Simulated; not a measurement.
The numbers below are computed, except where a source is named.
Q: Isoelectronic series with 26 electrons, each ion in its NIST ground configuration. Level of theory: scalar-relativistic Kohn-Sham, PBE, spin-unpolarised, spherical densities, point nucleus (a radial shooting solver on a logarithmic mesh with Libxc functionals). Total energies (hartree) and orbital eigenvalues (eV):

| ion | configuration | E (hartree) | 3d | 3p |
|---|---|---|---|---|
| Es73+ | [Ar] 3d8 | -28334.3281 | -9369.556 | -10390.17 |
| Md75+ | [Ar] 3d8 | -29743.7669 | -9864.267 | -10947.86 |
| Db79+ | [Ar] 3d8 | -32723.4391 | -10893.27 | -12114.18 |
| Bh81+ | [Ar] 3d8 | -34300.0728 | -11427.67 | -12723.32 |
| Mt83+ | [Ar] 3d8 | -35939.6755 | -11975.40 | -13350.14 |

Estimate the row of Lr77+ ([Ar] 3d8).

A: E (hartree) -31205.8107; 3d -10372.16; 3p -11522.45.

Timing: 6 timed runs behind this took 0.08 s of wall time each, on one thread (processor not recorded).
